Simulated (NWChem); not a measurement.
Isomers of C3H2N2O, each optimised at PBE0/def2-SVP with NWChem, gas phase unless a solvent is named. Flexible species stand in one conformer each, which need not be the lowest. 

A: C1=NC(N=C1)=O
B: O=C/C=N/C#N
C: N#C/C=N/C=O
D: O=C1C=NC=N1

```json
[
 {"quantity": "dipole (D), PBE0/def2-SVP", "A": "4.61", "B": "1.90", "C": "2.40", "D": "2.02"},
 {"quantity": "orbital gap (eV), PBE0/def2-SVP", "A": "4.73", "B": "4.74", "C": "5.30", "D": "4.41"},
 {"quantity": "SMD solvation free energy in water, PBE0/def2-SVP (kcal/mol)", "A": "-11.6", "B": "-4.5", "C": "-5.9", "D": "-9.3"}
]
```
